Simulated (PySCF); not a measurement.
Input for PySCF:
```python
from pyscf import gto, scf, dft

mol = gto.Mole()
mol.atom = '''
    O     0.13464923    0.56165021   -0.32045018
    O    -0.15653641   -0.64820873    0.35880197
    H     1.08363793    0.77080803   -0.07973702
    H    -0.42483443   -1.31694617   -0.30866757
    H    -0.48370607    1.23860633    0.08159027
'''
mol.basis = 'aug-pcseg-1'
mol.charge = 1
mol.verbose = 4
mol.build()

mf = dft.RKS(mol)
mf.xc = 'pbe0'
mf = mf.density_fit(auxbasis='def2-universal-jkfit')
mf.kernel()
mf.analyze()
```

Question: What does this run give for the HOMO-LUMO gap, nuclear repulsion energy, number of basis functions, HOMO energy?

Answer: 
| Item | Result |
|---|---|
| HOMO-LUMO gap | 9.12 eV |
| nuclear repulsion energy | 43.9227 Eh |
| number of basis functions | 73 |
| HOMO energy | -17.43 eV |
